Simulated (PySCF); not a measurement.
**Partial charges of fac-W(AsH3)3(CO)3**

fac-W(AsH3)3(CO)3, C₃H₉As₃O₃W (singlet state).
Cartesian coordinates in Å at the PBE0-D3(BJ)/def2-SVP level; atoms count from 1:
```xyz
19
C3H9As3O3W angstrom
W     -0.3900   -0.3929   -0.3751
As    -0.6481   -0.0998    2.1880
H      0.5086   -0.3866    3.1343
H     -1.6801   -0.9164    2.9398
H     -1.0167    1.2421    2.8011
C     -0.1993   -0.6410   -2.3417
O     -0.0923   -0.7931   -3.4822
As     2.1783   -0.6485   -0.1219
H      2.8218   -0.9310    1.2268
H      3.1239    0.4792   -0.5082
H      2.9037   -1.7387   -0.8838
C     -2.3611   -0.2063   -0.5903
O     -3.5049   -0.1044   -0.7193
As    -0.1406    2.1703   -0.6789
H     -0.9451    2.8819   -1.7472
H      1.1967    2.8047   -1.0281
H     -0.4756    3.1351    0.4485
C     -0.6058   -2.3597   -0.1515
O     -0.7360   -3.5011   -0.0258
```

Density: PBE0/pcSseg-1 (def2-TZVP on W) (PySCF); schemes: Mulliken and ESP-fitted. Geometry: PBE0-D3(BJ)/def2-SVP; no solvent, vibrations or thermal averaging. Atoms past krypton carry effective core potentials; spin–orbit coupling is left out. The calculation is non-relativistic apart from the core potentials, for arsenic too.

**Question.** Atoms with like bonding are taken together and averaged. Which atoms carry the highest charge in the Mulliken and ESP-fitted schemes?

**Answer.** The schemes don't all agree: Mulliken C6/C12/C18 (+0.249); ESP-fitted W1 (+0.517).

**Question.** Which atoms carry the lowest charge in the Mulliken and ESP-fitted schemes?

**Answer.** The schemes don't all agree: Mulliken W1 (-0.308); ESP-fitted O7/O13/O19 (-0.244).

**Question.** For which atoms does the sign change between the 2 schemes (beyond +0.03 e in one, beyond −0.03 e in another)?

**Answer.** W1. Atomic charges aren't observables, and each scheme defines them in its own way.

**Question.** Tabulate the Mulliken and ESP-fitted charges.

**Answer.** In e; atoms taken as equivalent share a row and are averaged (×n: the atom named and its like, n in all):

```json
{"atom": "W1", "environment": "tungsten bonded to 3 As and 3 C", "Mulliken": "-0.308", "ESP-fitted": "+0.517"}
{"atom": "As2/As8/As14", "environment": "arsenic bonded to W and 3 H", "Mulliken": "-0.102", "ESP-fitted": "-0.079"}
{"atom": "H3 (×9)", "environment": "hydrogen on As2", "Mulliken": "+0.079", "ESP-fitted": "+0.039"}
{"atom": "C6/C12/C18", "environment": "carbon bonded to O and W", "Mulliken": "+0.249", "ESP-fitted": "+0.034"}
{"atom": "O7/O13/O19", "environment": "oxygen bonded to C", "Mulliken": "-0.280", "ESP-fitted": "-0.244"}
```

Mean size of the charges over all atoms: Mulliken 0.153 e, ESP-fitted 0.102 e. Each set sums to the total charge, 0, to within 0.001 e. The Mulliken scheme counts on each atom the diagonal of the density matrix times the overlap matrix over that atom's basis functions.

Some averages cover members that differ in this geometry: H3 (×9), ESP-fitted +0.024 to +0.060; H3 (×9), Mulliken +0.069 to +0.096 e.

**Question.** Sum the charges by element, for elements with more than one atom.

**Answer.** 
```
element  atoms  Mulliken  ESP-fitted
     As      3    -0.307      -0.237
      H      9    +0.709      +0.349
      C      3    +0.746      +0.103
      O      3    -0.840      -0.732
```

**Question.** How many electrons does the ESP-fitted scheme count on O7?

**Answer.** Its own charge is -0.244 e, so Z − q = 8.244.

These values come from a run that also computed NMR shieldings. Hardware: 2 threads of an AMD EPYC 9R45, shared host with 96 logical CPUs at a one-minute load of 98. Cost: 69 s wall, 2.7 min CPU (grids of density and orbitals included), 2.9 GiB resident at most.
